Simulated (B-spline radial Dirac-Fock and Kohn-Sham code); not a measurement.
**Bk: scattering cross sections and density moments**

System: the Bk atom, [Rn] 5f11 (not the ground configuration).

Input of the calculation (task.json; shells as n, l, electrons):

```json
{"items": [{
  "Z": 97,
  "q": 0,
  "cfg": [[1, 0, 2], [2, 0, 2], [2, 1, 6], [3, 0, 2], [3, 1, 6], [3, 2, 10], [4, 0, 2], [4, 1, 6], [4, 2, 10], [4, 3, 14], [5, 0, 2], [5, 1, 6], [5, 2, 10], [5, 3, 11], [6, 0, 2], [6, 1, 6]],
  "A": 247,
  "rrms": 5.8153,
  "do": ["scatter"],
  "s": [0.0, 0.05, 0.1, 0.15, 0.2, 0.25, 0.3, 0.35, 0.4, 0.45, 0.5, 0.6, 0.7, 0.8, 0.9, 1.0, 1.1, 1.2, 1.4, 1.6, 1.8, 2.0, 2.5, 3.0, 3.5, 4.0, 5.0, 6.0],
  "pz": [0, 0.1, 0.14, 0.2, 0.28, 0.39, 0.54, 0.76, 1.1, 1.5, 2.1, 3.0, 4.1, 5.8, 8.1, 11.0, 16.0, 22.0, 32.0, 44.0, 62.0],
  "hv_scatter": [1000, 2000, 5000, 8047.8, 10000, 100000, 500000, 1000000]
}]}
```

Launch: `python xray_run.py task.json out`

Method: configuration-average Dirac-Fock orbitals. Computed with a radial finite-basis atomic code.

```
Sum of ⟨r⟩                          : 57.29 bohr
Sum of ⟨r²⟩                         : 97.47 bohr²
Sum of ⟨1/r⟩                        : 867.94 per bohr
Langevin diamagnetic susceptibility : -77.2 × 10⁻⁶ cm³/mol
Lamb shielding (α²/3)Σ⟨1/r⟩         : 15410 ppm
```

Coherent scattering is the Thomson cross section weighted by f₀², without anomalous dispersion; incoherent scattering is Klein-Nishina weighted by S. The Lamb formula is the non-relativistic shielding expression. Electron correlation is left out.

```
hν (keV)  coherent (b)  incoherent (b)  incoherent per electron (b)
       1          6028           1.562                       0.0161
       2          5545           4.042                       0.0417
       5          3973           10.20                        0.105
  8.0478          2912           15.09                        0.156
      10          2446           17.72                        0.183
     100         114.9           39.38                        0.406
     500         6.510           27.19                        0.280
    1000         1.733           20.22                        0.208
```

Incoherent scattering overtakes coherent scattering between 100 and 500 keV.
